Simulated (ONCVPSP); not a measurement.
# Po (Z = 84): ONCV pseudisation with LDA (Perdew-Wang 92), scalar-relativistic reference atom.

Input for ONCVPSP 4.0.1:

```
# ATOM AND REFERENCE CONFIGURATION
# atsym  z   nc   nv     iexc    psfile
  Po 84.00   13    2  -001012      upf
#
#   n    l    f
    1    0    2.00
    2    0    2.00
    2    1    6.00
    3    0    2.00
    3    1    6.00
    3    2   10.00
    4    0    2.00
    4    1    6.00
    4    2   10.00
    4    3   14.00
    5    0    2.00
    5    1    6.00
    5    2   10.00
    6    0    1.50
    6    1    4.50
#
# PSEUDOPOTENTIAL AND OPTIMIZATION
# lmax
    1
#
#   l,   rc,      ep,       ncon, nbas, qcut
    0    1.45    0.00    4    8    5.60
    1    2.15    0.00    3    7    4.00
#
# LOCAL POTENTIAL
# lloc, lpopt,  rc(5),   dvloc0
    4    5    1.45   -1.00
#
# VANDERBILT-KLEINMAN-BYLANDER PROJECTORs
# l, nproj, debl
    0    2    3.50
    1    2    1.90
#
# MODEL CORE CHARGE
# icmod, fcfact, rcfact
    3    6.00    1.75
#
# LOG DERIVATIVE ANALYSIS
# epsh1, epsh2, depsh
   -2.00    5.00    0.02
#
# OUTPUT GRID
# rlmax, drl
    6.00    0.01
#
# TEST CONFIGURATIONS
# ncnf
    4
# nvcnf
#   n    l    f
    2
    6    0    2.00
    6    1    4.00
#
    2
    6    0    2.00
    6    1    3.00
#
    2
    6    0    2.00
    6    1    2.00
#
    2
    6    0    1.00
    6    1    4.00
#
```

Command:

```bash
oncvpsp.x < Po.dat > Po.out
```

Output (shortened: citation, most of the input echo, consistency checks and plot data are left out):

```
ONCVPSP  (Optimized Norm-Conservinng Vanderbilt PSeudopotential)
scalar-relativistic version 4.0.1

#   n    l    f        energy (Ha)
    1    0    2.00    -3.4257396E+03
    2    0    2.00    -6.1835440E+02
    2    1    6.00    -5.2752042E+02
    3    0    2.00    -1.5008606E+02
    3    1    6.00    -1.2423836E+02
    3    2   10.00    -9.8678676E+01
    4    0    2.00    -3.4900726E+01
    4    1    6.00    -2.6434152E+01
    4    2   10.00    -1.6891144E+01
    4    3   14.00    -6.4074609E+00
    5    0    2.00    -6.3571400E+00
    5    1    6.00    -3.9366877E+00
    5    2   10.00    -1.2542031E+00
    6    0    1.50    -6.5040756E-01
    6    1    4.50    -2.2524704E-01

Reference configufation results
  iterations    21
  all-electron total energy (Ha)   -2.21807923D+04

Begin loop to  construct optimized pseudo wave functions
and semi-local pseudopoentials for all angular momenta

   Wellstate for l =  0  n =  8
     eigenvalue =   2.8496
     asymptotic potential =   3.3496
     half-point radius =  3.2764

Calculating optimized projector #   1

 for l=   0

    Fraction of norm inside rc  0.172846
    Optimizing pswf for qcut=   5.61 a_B^-1,  ecut=  15.75 Ha

optimize: ERROR ps0norm > uunorm, code will stop
```

The run stopped because the continuity conditions at rc already need more norm inside rc than the all-electron wave has, so norm conservation cannot be met.

The run took about 0.37 s on one core of a shared server CPU.
